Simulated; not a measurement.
Mo5+, configuration [Kr] 5p1 (not the ground configuration). Method: Dirac Kohn-Sham, SOGGA, spin-unpolarised, spherical densities, point nucleus; open shells fill j = l - 1/2 first; computed with a radial shooting solver on a logarithmic mesh with Libxc functionals.

Spin-orbit splittings of the eigenvalues, e(l+1/2) - e(l-1/2), with zeta = 2 splitting/(2l+1) and mean radii in bohr:

\begin{tabular}{lrrrrr}
shell & occ. & splitting (eV) & zeta (eV) & <r> j=l-1/2 & <r> j=l+1/2 \\ \hline
2p & 6 & 106.4 & 70.96 & 0.1308 & 0.1354 \\
3p & 6 & 17.58 & 11.72 & 0.4231 & 0.4336 \\
3d & 10 & 3.337 & 1.335 & 0.4123 & 0.4158 \\
4p & 6 & 2.866 & 1.910 & 1.143 & 1.167 \\
5p & 1 & 0.6599 & 0.4400 & 2.571 & 2.610 \\
\end{tabular}

Time and hardware: the run behind this took 0.12 s (wall time) on one thread of AMD EPYC 7R43. The host was shared with other jobs, which can slow a run.
